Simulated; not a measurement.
C₁₂H₁₅F₉N₂O₃S⁻, that is 1-butyl-3-methylimidazolium nonaflate with one electron more, relaxed as a doublet with UKS PBE-D4/def2-SVP, starting from the PBE-D4/def2-SVP geometry of the neutral singlet. Force threshold 0.03 eV/Å.

Single mean-field runs in def2-SVP are fitted with def2-universal-jkfit. The highest occupied level of the relaxed charge -1 doublet lies above zero (up to 1.59 eV). By energy differences its removal costs 0.41 eV (each at its own geometry, to the charge 0 singlet, at PBE0-D4/def2-TZVP). The relaxation made no stability test and no search for a lower SCF solution.

Start:

```xyz
42

C    -4.1854   -3.6015    1.4109
C    -3.7056   -2.5455    0.4144
C    -2.1796   -2.4345    0.3412
C    -1.6578   -1.4153   -0.6698
N    -2.0617   -0.0350   -0.3563
C    -2.9983    0.7259   -1.0236
C    -2.9213    2.0016   -0.5145
N    -1.9396    1.9905    0.4581
C    -1.3727    3.1529    1.1404
C    -1.4206    0.7508    0.5272
H    -3.8039   -4.6094    1.1451
H    -5.2918   -3.6605    1.4433
H    -3.8319   -3.3762    2.4387
H    -4.1013   -2.7783   -0.6000
H    -4.1368   -1.5559    0.6862
H    -1.7635   -2.1988    1.3459
H    -1.7415   -3.4176    0.0640
H    -0.5469   -1.3957   -0.7090
H    -2.0390   -1.6252   -1.6882
H    -3.6275    0.3075   -1.8136
H    -3.4729    2.9101   -0.7712
H    -1.4329    3.0164    2.2373
H    -1.9481    4.0497    0.8499
H    -0.3093    3.2331    0.8214
H    -0.5438    0.4489    1.1116
O     1.3265    2.1641    0.0963
S     1.2214    1.0012   -0.8453
O     1.2260   -0.3416   -0.1574
O     0.1894    1.1396   -1.9165
C     2.8548    1.0209   -1.7950
F     2.9579   -0.1315   -2.4973
F     2.8136    2.0573   -2.6682
C     4.1547    1.2110   -0.9511
F     4.1741    2.4622   -0.4438
F     5.2030    1.0852   -1.8229
C     4.3960    0.1997    0.2134
F     3.6081    0.5272    1.2608
F     4.1136   -1.0589   -0.1980
C     5.8728    0.1895    0.7325
F     5.9191   -0.4949    1.8903
F     6.6907   -0.4089   -0.1454
F     6.3118    1.4397    0.9583
```

```tsv
step	energy (eV)	largest force component (eV/Å)	SCF passes
1	-57004.7491	3.427	30
2	-57005.1496	1.418	32
3	-57005.3308	0.561	27
4	-57005.3950	0.595	24
5	-57005.4240	0.219	23
6	-57005.4322	0.126	22
7	-57005.4388	0.169	23
8	-57005.4449	0.171	22
9	-57005.4485	0.107	23
10	-57005.4510	0.049	23
11	-57005.4521	0.034	23
13	-57005.4532	0.026	21
15	-57005.4543	0.026	21
17	-57005.4556	0.057	22
19	-57005.4569	0.055	21
21	-57005.4587	0.058	21
23	-57005.4620	0.103	21
25	-57005.4674	0.033	21
27	-57005.4755	0.078	21
29	-57005.4810	0.073	22
31	-57005.4846	0.036	23
33	-57005.4855	0.027	22
```

Force components are those of the run's own axes.

End:

Cartesian coordinates in Å:
```
C -2.671 -3.598 1.688
C -3.028 -2.474 0.716
C -1.872 -2.097 -0.212
C -2.195 -0.996 -1.222
N -2.756 0.195 -0.600
C -3.413 1.180 -1.334
C -3.255 2.384 -0.703
N -2.500 2.186 0.449
C -1.686 3.193 1.088
C -2.184 0.801 0.564
H -2.386 -4.530 1.152
H -3.513 -3.848 2.367
H -1.805 -3.311 2.321
H -3.918 -2.766 0.112
H -3.323 -1.565 1.285
H -0.987 -1.777 0.378
H -1.533 -2.988 -0.787
H -1.267 -0.728 -1.780
H -2.948 -1.360 -1.958
H -3.982 0.934 -2.238
H -3.672 3.366 -0.954
H -1.678 3.030 2.189
H -2.114 4.196 0.891
H -0.632 3.156 0.725
H -1.130 0.551 0.793
O 1.346 2.185 0.065
S 1.108 0.965 -0.767
O 0.978 -0.320 -0.007
O 0.178 1.134 -1.923
C 2.780 0.737 -1.641
F 2.803 -0.464 -2.282
F 2.928 1.714 -2.583
C 4.056 0.821 -0.754
F 4.227 2.087 -0.311
F 5.133 0.515 -1.559
C 4.138 -0.138 0.475
F 3.376 0.336 1.480
F 3.736 -1.385 0.131
C 5.589 -0.289 1.044
F 5.527 -0.895 2.248
F 6.361 -1.043 0.243
F 6.182 0.908 1.211
```

By distances, no bond broke or formed. The bond that changes most is N5–C10, from 1.34 to 1.43 Å (atoms count from 1).

The force fell under the threshold at step 12, but the optimiser went on and released 0.033 eV more. No frequencies were taken in this run, so the end may be a saddle point.

Hardware: 2 threads of AMD EPYC 7R13 on a shared host and a share (18 GiB) of an NVIDIA H100 80GB HBM3. Wall time 3 min, peak host memory 0.94 GiB.
